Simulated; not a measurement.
P4+, 11 electrons, occupied as [He] 2s2 2p4 3s1 4s2 (not the ground configuration). Method: scalar-relativistic Kohn-Sham, AM05, spin-polarised, spherical densities, finite nucleus; open shells are filled with parallel spins first; Fermi nuclear charge, rms radius 3.1889 fm; computed with a radial shooting solver on a logarithmic mesh with Libxc functionals.

Normalised radial functions P(r) = r R(r), r in bohr:

r,2s up,2s down
0.01031,0.2904,0.2866
0.01171,0.3226,0.3184
0.01331,0.3573,0.3527
0.01501,0.3920,0.3869
0.01706,0.4309,0.4253
0.01939,0.4715,0.4654
0.02186,0.5105,0.5038
0.02484,0.5522,0.5450
0.02824,0.5930,0.5853
0.03209,0.6313,0.6231
0.03618,0.6633,0.6546
0.04113,0.6911,0.6820
0.04674,0.7096,0.7003
0.0527,0.7159,0.7063
0.0599,0.7073,0.6978
0.06808,0.6793,0.6701
0.07676,0.6322,0.6234
0.08724,0.5562,0.5482
0.09915,0.4509,0.4440
0.1127,0.3143,0.3090
0.1271,0.1577,0.1543
0.1444,-0.0377,-0.0389
0.1641,-0.2579,-0.2564
0.1851,-0.4798,-0.4755
0.2103,-0.7223,-0.7151
0.239,-0.9571,-0.9474
0.2695,-1.1557,-1.1445
0.3063,-1.3286,-1.3169
0.3482,-1.4462,-1.4353
0.3957,-1.4967,-1.4882
0.4461,-1.4780,-1.4729
0.5071,-1.3894,-1.3888
0.5763,-1.2397,-1.2438
0.6498,-1.0595,-1.0674
0.7385,-0.8459,-0.8565
0.8394,-0.6332,-0.6446
0.9464,-0.4528,-0.4633
1.076,-0.2939,-0.3020
1.222,-0.1749,-0.1805
1.389,-0.0943,-0.0977
1.567,-0.0477,-0.0497
1.78,-0.0204,-0.0214
2.024,-0.0076,-0.0081
2.282,-0.0026,-0.0028
2.593,-0.0007,-0.0008
2.947,-0.0002,-0.0002
3.323,0.0000,0.0000
3.777,0.0000,0.0000
4.293,0.0000,0.0000
4.879,0.0000,0.0000
5.501,0.0000,0.0000
6.252,0.0000,0.0000
7.106,0.0000,0.0000
8.012,0.0000,0.0000
9.106,0.0000,0.0000

2s up: eigenvalue -294.45 eV, 1 radial node at r = 0.141 bohr, <r> = 0.491 bohr, 90 % of the charge inside 0.763 bohr. 2s down: eigenvalue -286.20 eV, 1 radial node at r = 0.141 bohr, <r> = 0.495 bohr, 90 % of the charge inside 0.769 bohr.

The calculation behind this needed 0.14 s of wall time on one thread (processor not recorded).
